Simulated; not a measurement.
Values are calculated unless marked as measured or tabulated.
Correlation energies from several functionals, in hartree. Species: Tl2+ [Xe] 4f14 5d10 6s1; Rb+ [Kr]; At2+ [Hg] 6p3; V22+ 1s1. Level of theory: non-relativistic Kohn-Sham, r2SCAN, spin-polarised, spherical densities, point nucleus; meta-GGA in the generalised Kohn-Sham scheme (a radial shooting solver on a logarithmic mesh with Libxc functionals). Every spin shell is full or empty, so the densities are truly spherical. Functionals are evaluated on that one density, not self-consistently.

| functional | Tl2+ | Rb+ | At2+ | V22+ |
|---|---|---|---|---|
| PW92 | -8.3468 | -3.3273 | -8.7633 | -0.061670 |
| VWN5 | -8.3810 | -3.3422 | -8.7991 | -0.061585 |
| PZ | -8.3531 | -3.3253 | -8.7698 | -0.062391 |
| Wigner | -4.2784 | -1.9188 | -4.4380 | 0 |
| Chachiyo | -8.2566 | -3.2797 | -8.6689 | -0.061357 |
| P86 | -5.5187 | -2.0390 | -5.8049 | -0.030058 |
| AM05 | -7.8709 | -3.0773 | -8.2698 | -0.053761 |
| TPSS | -4.9148 | -1.7973 | -5.1622 | 0 |
| revTPSS | -4.9537 | -1.8234 | -5.2040 | 0 |
| r2SCAN | -4.9508 | -1.7974 | -5.2075 | 0 |
| Tao-Mo | -4.8098 | -1.7153 | -5.0526 | 0 |

Time and hardware: 4 timed runs behind this took 0.08 to 0.43 s of wall time each, on one thread (processor not recorded).
